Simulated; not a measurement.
Reactions of F₂H₃SbSi (`[F][Sb]([F])[SiH3]`).

Isolated molecules relaxed with PBE0-D4/def2-TZVP; ΔE leaves out vibrations. CBS: MP2 limit from def2 TZ/QZ plus the TZ coupled-cluster correction, frozen cores. This one scheme is used for every species. Open shells (•) are unrestricted, without spin–orbit coupling. def2 core potentials past Kr. For Ge, Sb, Te outer-core shells are correlated without core-valence functions, which leaves a few kJ/mol of doubt a bond. Scalar relativity is left out up to krypton. Each species was taken in one conformer, which may not be the lowest.

Task: Order these by ΔE at CCSD(T)/CBS, lowest first. (Best estimate.)
A. `[F][Sb]([F])[SiH3]` + H–F → `[F][Sb]([F])[F]` + SiH₄
B. `[F][Sb]([F])[SiH3]` + `S[CH2][GeH3]` → `[SiH3]S[CH2][GeH3]` + `[F][SbH][F]`
C. `[F][Sb]([F])[SiH3]` → `[F][Sb][F]`• + `[SiH3]`•
D. `[F][Sb]([F])[SiH3]` + SiH₄ → `[F][Sb]([SiH3])[SiH3]` + H–F
E. `[F][Sb]([F])[SiH3]` + `[CH3][AlH][TeH]` → `[CH3][AlH][Te][SiH3]` + `[F][SbH][F]`
F. `[F][Sb]([F])[SiH3]` + CH₃OH → `C[O][Sb]([F])[F]` + SiH₄
G. `[F][Sb]([F])[SiH3]` + H₂ → `[F][SbH][SiH3]` + H–F

Result: A (-18.4 kcal/mol), F (-14.4 kcal/mol), E (-10.3 kcal/mol), B (-8.2 kcal/mol), D (+3.9 kcal/mol), G (+8.0 kcal/mol), C (+57.0 kcal/mol).

Largest T1 diagnostic: 0.017, for `[F][Sb][F]`•.

Wall times of runs on species here (2 to 12 atoms): PBE0-D4/def2-TZVP relaxation (16 runs), 0.15 to 51 s each; PBE0-D4/def2-TZVP vibrational analysis (15 runs), 0.15 s to 6 min each. They ran on 2 to 4 threads of various AMD EPYC and Arm Neoverse processors (where recorded). Some hosts were shared, so the times are rough. The program was a development build.
